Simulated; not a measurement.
Trial structure: Al(Me)Cl (intended: SMILES [CH3][Al][Cl]), torsions set: Cl6-Al1-C2-H3 = -60 deg.

```xyz
6

Al     0.7415    -0.6203     0.9930
C     -0.0426     0.5673    -0.4453
H     -0.1478     0.0429    -1.4010
H      0.5880     1.4413    -0.6330
H     -1.0335     0.9339    -0.1648
Cl    -0.1057    -2.3651     1.6511
```
Charge 0, spin multiplicity 2.

**Question.** Describe the outcome of relaxing it with PBE0/def2-TZVP, unrestricted.

**Answer.** After 6 energy evaluations the energy has fallen by 9.22 kJ/mol and the intended bonds are there. The end point (Cs): minimum. The set torsions now read -59°.

Final geometry:
```xyz
6

Al     0.8196    -0.5273     0.9790
C     -0.0193     0.5614    -0.4238
H     -0.1300    -0.0460    -1.3277
H      0.5542     1.4571    -0.6658
H     -1.0201     0.8576    -0.0939
Cl    -0.2044    -2.3028     1.5323
```

At the end point <S²> = 0.75. Bonds are judged by distance (1.2 times the sum of covalent radii, 1.32 for bridging hydrogen, 1.5 where pieces are held stiffly; atoms across a flat four-ring of two O, N, S or halogen bridges, and doubly bridged s-block atoms, are not joined).
